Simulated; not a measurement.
Reactions of CH7FSi2 (`C[SiH2][SiH2]F`).

Program: an electronic-structure code. Geometries: PBE0-D4/def2-TZVP. ΔE: electronic, gas phase. CCSD(T)/CBS adds triple-zeta CCSD(T) − MP2 to the extrapolated MP2 energy (def2 sets, frozen cores). This one scheme is used for every species. Elements past krypton have def2 core potentials. For As, Br, Ge, Se, Sn outer-core shells are correlated without core-valence functions, which leaves a few kJ/mol of doubt a bond. Scalar relativity is left out up to krypton. One conformer a species, not always the lowest.

```tsv
reaction	CCSD(T)/CBS(def2) (kJ/mol)
`C[SiH2][SiH2]F` + H₂ → `F[SiH2][SiH3]` + CH₄	-28
`C[SiH2][SiH2]F` + `C#CSS` → `C#CSS[SiH2]C` + `F[SiH3]`	-74
`C[SiH2][SiH2]F` + H₂S → `C[SiH2][SiH2]S` + H–F	?
`C[SiH2][SiH2]F` + `O[SiH2][AsH2]` → `C[SiH2][SiH2][AsH2]` + `O[SiH2]F`	-45
`C[SiH2][SiH2]F` + `OC[SiH2]O` → `C[SiH2]C[SiH2]O` + `O[SiH2]F`	-247
`C[SiH2][SiH2]F` + `[Br][SnH]([Br])[Br]` → `C[SiH2][SiH2]Br` + `[F][SnH]([Br])[Br]`	75
`C[SiH2][SiH2]F` + `CC[NH][AlH2]` → `CC[SiH2][SiH2]F` + `C[NH][AlH2]`	?
`C[SiH2][SiH2]F` + `CC(O)[SeH]` → `C[SiH2][SiH2][SeH]` + `CC(O)F`	?
`C[SiH2][SiH2]F` + `B[N](C)[GeH3]` → `BN(C)[SiH2]F` + `C[SiH2][GeH3]`	-83
`C[SiH2][SiH2]F` + `N[SiH2][SiH3]` → `F[SiH2]N[SiH2][SiH3]` + `C[SiH3]`	-93
```

(1) Fill in the missing values. (Estimate.)

Largest T1 diagnostic: 0.014, for `C#CSS`.

Answers

(1) The program gave: `C[SiH2][SiH2]F` + H₂S → `C[SiH2][SiH2]S` + H–F: +59.8 kJ/mol; `C[SiH2][SiH2]F` + `CC[NH][AlH2]` → `CC[SiH2][SiH2]F` + `C[NH][AlH2]`: +19.3 kJ/mol; `C[SiH2][SiH2]F` + `CC(O)[SeH]` → `C[SiH2][SiH2][SeH]` + `CC(O)F`: +41.0 kJ/mol.

Wall times of runs on species here (2 to 15 atoms): PBE0-D4/def2-TZVP relaxation (30 runs), 0.15 s to 1.7 min each on 2 to 4 threads, plus one NVIDIA H100 GPU for 3 of the runs; PBE0-D4/def2-TZVP vibrational analysis (20 runs), 0.15 s to 4.9 min each on 2 to 4 threads, plus one NVIDIA H100 GPU for one of the runs. They ran on various AMD EPYC, Arm Neoverse and Intel Xeon processors (where recorded). Some hosts and some GPUs were shared with other jobs. The program was a development build.
